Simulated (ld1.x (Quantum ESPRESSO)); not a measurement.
# Cutoff test, Rb, TM

| Property | Result |
| --- | --- |
| Element | Rb |
| Generator | ld1.x (Quantum ESPRESSO) 7.5 |
| Type | norm-conserving Troullier–Martins (Kleinman–Bylander form) |
| Functional | PBE |
| Relativity | fully relativistic |
| Frozen core | [Ar] 3d10 |
| Valence charge | 9 |
| Reference configuration | 4s2 4p6 5s1 5p0 |
| Partial waves | 4s (bound): rc 2.05 bohr; 4p (bound): rc 2.65 bohr; 4d channel at 0.45 Ry: rc 2.15 bohr |
| Local potential | the d channel |
| Core correction | none |

Open shells are filled in proportion to 2j + 1 (rel_dist='average').

Occupied shells without a wave of their own: 5s. They enter only through the test configuration that unscreens the potential.

The pseudo-atom Hamiltonian at the reference potential is diagonalised in spherical Bessel functions j_l(qr) that vanish at 20 bohr, with q² up to the cutoff. All-electron valence levels (Ry): 4s -2.3432, 5s -0.1640, 4p1/2 -1.2168, 5p1/2 -0.0565, 4p3/2 -1.1523, 5p3/2 -0.0543.

**Question.** How do the lowest levels (Ry) of each channel move with the cutoff, and are there ghosts?

**Answer.**

| cutoff (Ry) | s #1 | s #2 | s #3 | p1/2 #1 | p1/2 #2 | p1/2 #3 | p3/2 #1 | p3/2 #2 | p3/2 #3 | d3/2 #1 | d5/2 #1 | f #1 | Σ f·Δε (mRy) |
| --- | --- | --- | --- | --- | --- | --- | --- | --- | --- | --- | --- | --- | --- |
| 8 | -2.2793 | -0.1612 | 0.0089 | -1.1538 | -0.0532 | 0.0549 | -1.1024 | -0.0515 | 0.0561 | 0.0068 | 0.0068 | 0.0811 | 456.6 |
| 12 | -2.3149 | -0.1628 | 0.0084 | -1.2108 | -0.0557 | 0.0531 | -1.1482 | -0.0536 | 0.0545 | 0.0046 | 0.0046 | 0.0811 | 86.6 |
| 18 | -2.3389 | -0.1641 | 0.0080 | -1.2167 | -0.0560 | 0.0529 | -1.1521 | -0.0539 | 0.0544 | 0.0036 | 0.0036 | 0.0811 | 9.7 |
| 30 | -2.3409 | -0.1643 | 0.0080 | -1.2168 | -0.0560 | 0.0529 | -1.1522 | -0.0539 | 0.0543 | 0.0034 | 0.0034 | 0.0811 | 5.0 |
| 40 | -2.3429 | -0.1644 | 0.0079 | -1.2168 | -0.0560 | 0.0529 | -1.1523 | -0.0539 | 0.0543 | 0.0034 | 0.0034 | 0.0811 | 0.6 |
| 50 | -2.3431 | -0.1645 | 0.0079 | -1.2168 | -0.0560 | 0.0529 | -1.1523 | -0.0539 | 0.0543 | 0.0034 | 0.0034 | 0.0811 | 0.2 |
| 400 | -2.3432 | -0.1645 | 0.0079 | -1.2168 | -0.0560 | 0.0529 | -1.1523 | -0.0539 | 0.0543 | 0.0034 | 0.0034 | 0.0811 | 0.0 |

Result: no extra level below or beside the all-electron valence levels (s, p1/2, p3/2, d3/2, d5/2, f tested); 10 mRy is reached at 18 Ry and 1 mRy at 40 Ry.

Run time: the calculation behind this took 1.8 s on one thread (processor not recorded).
